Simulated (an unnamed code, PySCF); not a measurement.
Gas-phase reaction (SMILES): [CH3][Ge]([CH3])([NH2])[NH2] + 4 [H][H] (H2) → 2 C (CH4) + [GeH4] (GeH4) + 2 N (NH3); energy of full hydrogenation.

Geometries: B3LYP-D3(BJ)/def2-TZVP minima from the unnamed code, one conformer each, not searched for the lowest. Valence correlation only, unless marked. Spin-orbit coupling is left out. The frozen core is the preceding noble-gas configuration, with the filled d and f shells of earlier blocks. Non-relativistic. CBS(X,Y): correlation extrapolated as X^-3; Hartree-Fock from the larger set. Thermal terms are rigid-rotor harmonic-oscillator values from B3LYP-D3(BJ) frequencies (PySCF) at 298.15 K and 1 atm. 1 Eh = 627.5095 kcal/mol.

```
species                       E, CCSD(T)/CBS(cc-pVTZ,cc-pVQZ) (unnamed code) (Eh)  E, PBE/def2-TZVPD (unnamed code) (Eh)  H - E (Eh)  G - E (Eh)
----------------------------  ---------------------------------------------  -------------------------------  ----------  ----------
[CH3][Ge]([CH3])([NH2])[NH2]                                    -2267.09953                      -2268.29664     0.13477     0.09024
[H][H] (H2)                                                        -1.17450                         -1.16589     0.01336    -0.00144
C (CH4)                                                           -40.45816                        -40.46301     0.04840     0.02728
[GeH4] (GeH4)                                                   -2077.90558                      -2079.05782     0.03354     0.00887
N (NH3)                                                           -56.50369                        -56.51037     0.03799     0.01614
```

Problem. Work out ΔE and ΔH, ΔG, ΔS and the equilibrium constant at 298.15 K at the first level, then ΔH at the second.

Solution. 
1. ΔE = [2×(-40.45816) + (-2077.90558) + 2×(-56.50369)] - [(-2267.09953) + 4×(-1.17450)] = -0.03175 Eh = -19.9 kcal/mol at CCSD(T)/CBS(cc-pVTZ,cc-pVQZ).
2. The terms H - E add up to 0.01811 Eh, so ΔH = (-0.03175 + (0.01811))×627.5095 = -8.6 kcal/mol.
3. The terms G - E add up to 0.01123 Eh, so ΔG = -12.9 kcal/mol, and ΔS = (0.01811 - (0.01123))×627509.5/298.15 = 14.5 cal/(mol K).
4. log10 K = -ΔG/(RT ln 10) = 9.5, with RT ln 10 = 1.3642 kcal/mol.
5. At PBE/def2-TZVPD the same steps give ΔE = -27.8 and ΔH = -16.5 kcal/mol, a shift of -7.9 from the first level.
6. These values are not checked against measurement here, since the tables used lack a sound gas-phase enthalpy of formation for at least one species.
